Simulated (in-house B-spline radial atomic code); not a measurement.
Ionisation energies with and without relativity, with size and susceptibility from the Dirac run. Dirac energy differences include first-order Breit, QED and recoil terms. NIST's values go from ground level to ground level; the uncertainty of those that are theory runs from under 0.1 % in few-electron ions to several per cent in heavy many-electron ones. Computed with a radial B-spline atomic code at the basis-set limit: non-relativistic Hartree-Fock and Dirac-Hartree-Fock, averages of the configuration (point nuclei without relativity, finite nuclei with it).

For ions that NIST doesn't list, the configuration is carried over from the isoelectronic series.

```json
{"ion": "Lr6+", "configuration": "[Rn] 5f11", "configuration after": "[Rn] 5f10", "ionisation non-relativistic (eV)": "115.45", "ionisation Dirac Breit and QED (eV)": "101.41", "tabulated value (eV)": "96", "tabulated kind": "tabulated theory", "radius at density 0.001 (bohr)": "2.866", "diamagnetic susceptibility (10⁻⁶ cm³/mol)": "-29.971"}
{"ion": "Rf6+", "configuration": "[Rn] 5f12", "configuration after": "[Rn] 5f11", "ionisation non-relativistic (eV)": "117.83", "ionisation Dirac Breit and QED (eV)": "103.27", "tabulated value (eV)": "102", "tabulated kind": "tabulated theory", "radius at density 0.001 (bohr)": "2.841", "diamagnetic susceptibility (10⁻⁶ cm³/mol)": "-29.707"}
{"ion": "Db6+", "configuration": "[Rn] 5f13", "configuration after": "[Rn] 5f12", "ionisation non-relativistic (eV)": "120.19", "ionisation Dirac Breit and QED (eV)": "105.10", "tabulated value (eV)": "98.9", "tabulated kind": "tabulated theory", "radius at density 0.001 (bohr)": "2.817", "diamagnetic susceptibility (10⁻⁶ cm³/mol)": "-29.44"}
{"ion": "Sg6+", "configuration": "[Rn] 5f14", "configuration after": "[Rn] 5f13", "ionisation non-relativistic (eV)": "122.54", "ionisation Dirac Breit and QED (eV)": "106.89", "tabulated value (eV)": "109", "tabulated kind": "tabulated theory", "radius at density 0.001 (bohr)": "2.794", "diamagnetic susceptibility (10⁻⁶ cm³/mol)": "-29.172"}
{"ion": "Bh6+", "configuration": "[Rn] 5f14 6d1", "configuration after": "[Rn] 5f14", "ionisation non-relativistic (eV)": "75.30", "ionisation Dirac Breit and QED (eV)": "72.53", "tabulated value (eV)": "74.9", "tabulated kind": "semi-empirical", "radius at density 0.001 (bohr)": "2.961", "diamagnetic susceptibility (10⁻⁶ cm³/mol)": "-30.237"}
{"ion": "Hs6+", "configuration": "[Rn] 5f14 6d2", "configuration after": "[Rn] 5f14 6d1", "ionisation non-relativistic (eV)": "?", "ionisation Dirac Breit and QED (eV)": "?", "tabulated value (eV)": "?", "tabulated kind": "semi-empirical", "radius at density 0.001 (bohr)": "?", "diamagnetic susceptibility (10⁻⁶ cm³/mol)": "?"}
{"ion": "Mt6+", "configuration": "[Rn] 5f14 6d3", "configuration after": "[Rn] 5f14 6d2", "ionisation non-relativistic (eV)": "80.70", "ionisation Dirac Breit and QED (eV)": "77.73", "tabulated value (eV)": "-", "tabulated kind": "-", "radius at density 0.001 (bohr)": "3.071", "diamagnetic susceptibility (10⁻⁶ cm³/mol)": "-31.884"}
{"ion": "Ds6+", "configuration": "[Rn] 5f14 6d4", "configuration after": "[Rn] 5f14 6d3", "ionisation non-relativistic (eV)": "?", "ionisation Dirac Breit and QED (eV)": "?", "tabulated value (eV)": "-", "tabulated kind": "-", "radius at density 0.001 (bohr)": "?", "diamagnetic susceptibility (10⁻⁶ cm³/mol)": "?"}
{"ion": "Rg6+", "configuration": "[Rn] 5f14 6d5", "configuration after": "[Rn] 5f14 6d4", "ionisation non-relativistic (eV)": "?", "ionisation Dirac Breit and QED (eV)": "?", "tabulated value (eV)": "-", "tabulated kind": "-", "radius at density 0.001 (bohr)": "?", "diamagnetic susceptibility (10⁻⁶ cm³/mol)": "?"}
{"ion": "Cn6+", "configuration": "[Rn] 5f14 6d5 7s1", "configuration after": "[Rn] 5f14 6d5", "ionisation non-relativistic (eV)": "63.39", "ionisation Dirac Breit and QED (eV)": "77.39", "tabulated value (eV)": "-", "tabulated kind": "-", "radius at density 0.001 (bohr)": "3.215", "diamagnetic susceptibility (10⁻⁶ cm³/mol)": "-34.646"}
```

(1) Fill in the row of Hs6+.

(2) Fill in the row of Ds6+.

(3) Fill in the row of Rg6+.

## Answers

(1) ionisation non-relativistic (eV): 78.00; ionisation Dirac Breit and QED (eV): 75.13; tabulated value (eV): 78.1; radius at density 0.001 (bohr): 3.039; diamagnetic susceptibility (10⁻⁶ cm³/mol): -31.133.

(2) ionisation non-relativistic (eV): 83.40; ionisation Dirac Breit and QED (eV): 80.35; radius at density 0.001 (bohr): 3.079; diamagnetic susceptibility (10⁻⁶ cm³/mol): -32.513.

(3) ionisation non-relativistic (eV): 86.12; ionisation Dirac Breit and QED (eV): 82.97; radius at density 0.001 (bohr): 3.074; diamagnetic susceptibility (10⁻⁶ cm³/mol): -33.035.

Time and hardware: 40 timed runs behind this took 0.1 to 2.2 s of wall time each (median 0.55 s), on one thread (processor not recorded).
